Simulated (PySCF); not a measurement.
(Z)-1-chlorobut-1-ene (C₄H₇Cl), SMILES C(=C/Cl)/CC. Atoms are numbered in the order given.

```xyz
12

C     -2.2854     1.0682    -0.3797
C     -1.2602    -0.0111    -0.7585
C     -0.6913    -0.7176     0.4354
C      0.5922    -0.7355     0.8377
Cl     1.8925     0.0704    -0.0012
H     -2.7126     1.5466    -1.2838
H     -1.8173     1.8608     0.2382
H     -3.1274     0.6426     0.2049
H     -1.7505    -0.7628    -1.4174
H     -0.4329     0.4339    -1.3478
H     -1.3977    -1.2713     1.0803
H      0.9330    -1.2696     1.7370
```
Charge 0, spin multiplicity 1.

The structure is a stationary point at PBE-D3(BJ)/def2-SVP. Other conformers were not sampled.

These are PySCF with B3LYP/def2-TZVP values and carry that method's errors.

ESP charges are fitted to the potential on shells at 1.4 to 2.0 van der Waals radii. Atomic charges (e):

```
atom  ESP fit  meta-Löwdin    IAO  Löwdin
----  -------  -----------  -----  ------
C1      -0.40        -0.31  -0.39   -0.31
C2       0.34        -0.18    ___   -0.28
C3      -0.19        -0.11    ___   -0.21
C4      -0.30        -0.13    ___   -0.46
Cl5     -0.05        -0.06  -0.04    0.34
H6       0.09         0.11   0.14    0.12
H7       0.12         0.11   0.14    0.12
H8       0.09         0.10   0.13    0.12
H9      -0.03         0.11    ___    0.14
H10     -0.02         0.11    ___    0.14
H11      0.13         0.12   0.15    0.15
H12      0.22         0.13   0.16    0.13
```

**Question.** Some entries are withheld; supply them. (Estimate from the structure and the level; the computed values follow.)

**Answer.** 
- C2, IAO: -0.24
- C3, IAO: -0.14
- C4, IAO: -0.18
- H9, IAO: 0.14
- H10, IAO: 0.14

**Question.** Give the Mayer and Wiberg (Löwdin basis) orders of the bonds. (An estimate is asked for; the answer gives what the named calculation found.)

**Answer.** 
```
bond    Mayer  Wiberg
------  -----  ------
C1–C2    0.96    1.27
C2–C3    0.98    1.24
C3–C4    1.91    2.10
C4–Cl5   1.11    1.70
C1–H6    0.97    0.91
C1–H7    0.97    0.91
C1–H8    0.97    0.91
C2–H9    0.96    0.83
C2–H10   0.96    0.84
C3–H11   0.93    0.81
C4–H12   0.94    0.88
```
